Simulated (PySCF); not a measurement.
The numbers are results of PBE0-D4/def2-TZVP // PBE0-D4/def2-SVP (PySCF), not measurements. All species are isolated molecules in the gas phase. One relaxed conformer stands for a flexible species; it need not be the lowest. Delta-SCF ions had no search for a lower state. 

Reference species: [In(H)3(CH3CN)] (neutral, multiplicity 1).

```yaml
vertical ionisation energy (Delta-SCF): 9.27 eV
HOMO: -7.12 eV
```

Changed species: [In(H)3(pyridine)] (adduct with pyridine; the reference has adduct with CH3CN).

Q: Predict the effect on the vertical ionisation energy (Delta-SCF) and HOMO.

A: the vertical ionisation energy (Delta-SCF) falls by 0.14 eV, to 9.13 eV; the HOMO rises by 0.04 eV, to -7.08 eV.
